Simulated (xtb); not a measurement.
xtb input (GFN2-xTB):

```bash
xtb mol.xyz --gfn 2 --sp --chrg 0 --uhf 3
```
mol.xyz:
```
1

Ir     0.00000000     0.00000000     0.00000000
```

From its output:

```
[ERROR] Program stopped due to fatal error
-3- Single point calculation terminated
-2- xtb_calculator_singlepoint: Electronic structure method terminated
-1- scf: Self consistent charge iterator did not converge
########################################################################
```

The run did not converge; its last values are not results.
